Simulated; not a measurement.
Results at the PBE0-D4/def2-TZVP geometry: HOMO energy (ωB97M-V/def2-TZVPP) -10.63 eV; HOMO energy (PBE/def2-TZVPP) -6.78 eV; LUMO energy (PBE0/def2-TZVPP) -1.36 eV.

Each molecule was computed in one conformer, which needn't be the lowest.

(1) Which molecule gave them?
A. `CC(C)[O][Ga]([Br])[O][SiH3]`
B. `[CH3][Ga]([F])[SH]`
C. `[I][Ga]([I])[I]`
D. `O=C=[N][Ga]([N]=C=O)[N]=C=O`

## Answers

(1) A. The others give `[CH3][Ga]([F])[SH]`: -10.07, -6.64, -0.71; `O=C=[N][Ga]([N]=C=O)[N]=C=O`: -11.39, -7.75, -1.82; `[I][Ga]([I])[I]`: -9.88, -6.64, -2.52.

Wall times of runs on species here: PBE0-D4/def2-TZVP vibrational analysis (3 runs), 64 s to 3.5 min each. They ran on 2 to 4 threads of AMD EPYC 7R13 or Intel Xeon Platinum 8581C (where recorded), plus one NVIDIA H100 GPU for one of the runs. Some shared hosts and GPUs; development build.
